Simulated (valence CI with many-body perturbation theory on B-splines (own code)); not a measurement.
## Bh⁵⁸⁺: M1 decay

Computed by valence CI with perturbative core correlation (CI+MBPT): three valence electrons over a frozen Dirac-Fock core [Kr] 4d10, a basis of 7 s, 7 p, 7 d, 7 f, 4 g, 2 h functions for each j, with the one-electron correlation potential Σ1, the two-electron term Σ2, the three-electron term Σ3, Breit, model QED; selected CI, second order for the rest, scaled by the run's own slope (own B-spline code, finite nucleus).

No measured spectrum was set against this ion. As an estimate, large intervals hold to a few tenths of a per cent, small ones and those within an open d or f shell to about a per cent. The list stops below the first excitations out of the core. The start configuration was taken from a lighter ion of the sequence.

Lines 51 to 100 of 120 in falling wavelength, among levels below 2495800 cm⁻¹, chosen from the decays that carry over 1 % of a level's rate. Wavelengths and rates use the calculated energies. S is in atomic units (e²a₀⁴ for E2 and M2, e²a₀⁶ for E3), for M1 in squared Bohr magnetons. Weak lines are less certain than strong ones. Lines between different terms over intervals too small for the method are left out, as are lines whose strength nearly cancels. The highest levels of a list are the least certain.

Levels are named by their leading jj configuration (3d3/2^4 stands for four electrons in 3d with j = 3/2), which in mixed levels can hold well under half, so a name can repeat and another be missing. Letters in brackets count levels of one name in rising energy.

```csv
λ vac (Å),Upper,Lower,Type,A (s⁻¹),S (a.u.)
367.4,(4f5/2 4f7/2^2) J=5/2 [a],(4f5/2^2 4f7/2) J=7/2 [b],M1,5.76e+04,6.35e-01
366.0,(4f5/2 4f7/2^2) J=9/2 [b],(4f5/2^2 4f7/2) J=7/2 [b],M1,4.11e+05,7.48e+00
365.5,(4f5/2 4f7/2^2) J=13/2 [b],(4f5/2^2 4f7/2) J=11/2 [b],M1,9.22e+04,2.34e+00
364.5,(4f5/2 4f7/2^2) J=7/2 [a],(4f5/2^2 4f7/2) J=7/2 [a],M1,1.40e+05,2.01e+00
363.4,(4f5/2 4f7/2^2) J=15/2,(4f5/2^2 4f7/2) J=13/2,M1,1.95e+05,5.56e+00
361.4,(4f5/2 4f7/2^2) J=11/2 [a],(4f5/2^2 4f7/2) J=13/2,M1,2.65e+04,5.56e-01
360.0,(4f5/2 4f7/2^2) J=7/2 [a],(4f5/2^2 4f7/2) J=5/2 [a],M1,4.01e+05,5.54e+00
353.3,(4f7/2^3) J=11/2,(4f5/2 4f7/2^2) J=9/2 [b],M1,2.79e+05,5.47e+00
350.0,(4f5/2 4f7/2^2) J=3/2 [a],(4f5/2^2 4f7/2) J=3/2 [a],M1,4.98e+05,3.17e+00
346.4,(4f5/2 4f7/2^2) J=3/2 [a],(4f5/2^2 4f7/2) J=5/2 [a],M1,7.28e+04,4.49e-01
344.3,(4f5/2 4f7/2^2) J=7/2 [b],(4f5/2^2 4f7/2) J=9/2 [b],M1,5.07e+03,6.14e-02
342.8,(4f5/2 4f7/2^2) J=13/2 [a],(4f5/2^2 4f7/2) J=11/2 [a],M1,7.32e+05,1.53e+01
342.8,(4f7/2^3) J=9/2,(4f5/2 4f7/2^2) J=7/2 [a],M1,3.42e+05,5.11e+00
342.3,(4f5/2 4f7/2^2) J=3/2 [b],(4f5/2^2 4f7/2) J=3/2 [b],M1,1.58e+05,9.41e-01
341.3,(4f5/2 4f7/2^2) J=3/2 [b],(4f5/2^2 4f7/2) J=1/2,M1,3.27e+05,1.93e+00
340.9,(4f5/2 4f7/2^2) J=3/2 [b],(4f5/2^2 4f7/2) J=5/2 [b],M1,9.47e+04,5.56e-01
340.3,(4f5/2 4f7/2^2) J=9/2 [a],(4f5/2^2 4f7/2) J=9/2 [a],M1,4.43e+05,6.47e+00
339.8,(4f7/2^3) J=9/2,(4f5/2 4f7/2^2) J=11/2 [a],M1,9.74e+04,1.42e+00
332.5,(4f5/2^2 4f7/2) J=9/2 [a],(4f5/2^3) J=9/2,M1,3.03e+05,4.12e+00
329.1,(4f5/2 4f7/2^2) J=13/2 [b],(4f5/2^2 4f7/2) J=15/2,M1,3.06e+04,5.66e-01
327.6,(4f5/2 4f7/2^2) J=5/2 [b],(4f5/2^2 4f7/2) J=3/2 [b],M1,1.53e+05,1.20e+00
327.5,(4f5/2 4f7/2^2) J=11/2 [a],(4f5/2^2 4f7/2) J=9/2 [a],M1,2.45e+05,3.82e+00
327.0,(4f7/2^3) J=9/2,(4f5/2 4f7/2^2) J=9/2 [a],M1,3.39e+05,4.39e+00
326.3,(4f5/2 4f7/2^2) J=5/2 [b],(4f5/2^2 4f7/2) J=5/2 [b],M1,3.33e+05,2.57e+00
324.7,(4f5/2 4f7/2^2) J=7/2 [a],(4f5/2^2 4f7/2) J=9/2 [a],M1,1.13e+04,1.14e-01
324.3,(4f5/2 4f7/2^2) J=5/2 [a],(4f5/2^2 4f7/2) J=7/2 [a],M1,1.12e+05,8.47e-01
323.8,(4f5/2 4f7/2^2) J=5/2 [a],(4f5/2^2 4f7/2) J=3/2 [a],M1,1.30e+05,9.81e-01
323.2,(4f5/2 4f7/2^2) J=9/2 [b],(4f5/2^2 4f7/2) J=7/2 [a],M1,4.65e+04,5.83e-01
322.0,(4f7/2^3) J=15/2,(4f5/2 4f7/2^2) J=13/2 [a],M1,5.77e+05,1.14e+01
320.7,(4f5/2 4f7/2^2) J=5/2 [a],(4f5/2^2 4f7/2) J=5/2 [a],M1,4.68e+04,3.43e-01
320.0,(4f5/2 4f7/2^2) J=17/2,(4f5/2^2 4f7/2) J=15/2,M1,1.98e+05,4.33e+00
317.7,(4f5/2^2 4f7/2) J=5/2 [b],(4f5/2^3) J=3/2,M1,1.30e+05,9.26e-01
317.4,(4f5/2^2 4f7/2) J=1/2,(4f5/2^3) J=3/2,M1,2.32e+05,5.49e-01
316.5,(4f5/2^2 4f7/2) J=3/2 [b],(4f5/2^3) J=3/2,M1,3.68e+03,1.73e-02
315.5,(4f5/2 4f7/2^2) J=5/2 [c],(4f5/2^2 4f7/2) J=7/2 [c],M1,2.72e+05,1.90e+00
314.3,(4f5/2 4f7/2^2) J=9/2 [c],(4f5/2^2 4f7/2) J=9/2 [b],M1,8.76e+04,1.01e+00
311.9,(4f7/2^3) J=11/2,(4f5/2 4f7/2^2) J=11/2 [a],M1,1.36e+05,1.83e+00
308.2,(4f5/2 4f7/2^2) J=7/2 [b],(4f5/2^2 4f7/2) J=5/2 [b],M1,3.17e+05,2.76e+00
306.0,(4f5/2 4f7/2^2) J=5/2 [b],(4f5/2^2 4f7/2) J=7/2 [b],M1,1.40e+05,8.95e-01
304.7,(4f5/2 4f7/2^2) J=1/2,(4f5/2^2 4f7/2) J=3/2 [a],M1,2.64e+04,5.55e-02
301.1,(4f5/2 4f7/2^2) J=9/2 [a],(4f5/2^2 4f7/2) J=11/2 [a],M1,6.92e+04,7.00e-01
301.1,(4f7/2^3) J=11/2,(4f5/2 4f7/2^2) J=9/2 [a],M1,1.64e+05,1.99e+00
299.6,(4f5/2 4f7/2^2) J=11/2 [b],(4f5/2^2 4f7/2) J=13/2,M1,3.17e+04,3.80e-01
299.1,(4f5/2^2 4f7/2) J=7/2 [a],(4f5/2^3) J=9/2,M1,7.38e+04,5.85e-01
295.6,(4f5/2 4f7/2^2) J=13/2 [b],(4f5/2^2 4f7/2) J=13/2,M1,9.13e+04,1.22e+00
291.0,(4f5/2 4f7/2^2) J=11/2 [a],(4f5/2^2 4f7/2) J=11/2 [a],M1,8.63e+04,9.46e-01
290.0,(4f5/2 4f7/2^2) J=7/2 [b],(4f5/2^2 4f7/2) J=7/2 [b],M1,3.87e+04,2.80e-01
289.3,(4f5/2 4f7/2^2) J=7/2 [c],(4f5/2^2 4f7/2) J=9/2 [b],M1,1.83e+05,1.31e+00
286.7,(4f5/2 4f7/2^2) J=9/2 [c],(4f5/2^2 4f7/2) J=11/2 [b],M1,1.16e+05,1.01e+00
283.0,(4f5/2 4f7/2^2) J=3/2 [b],(4f5/2^2 4f7/2) J=5/2 [a],M1,1.11e+05,3.73e-01
```

Timing: the calculation behind this needed 55 s of wall time on one thread of Intel Xeon at 2.3 GHz. The host was shared with other jobs.
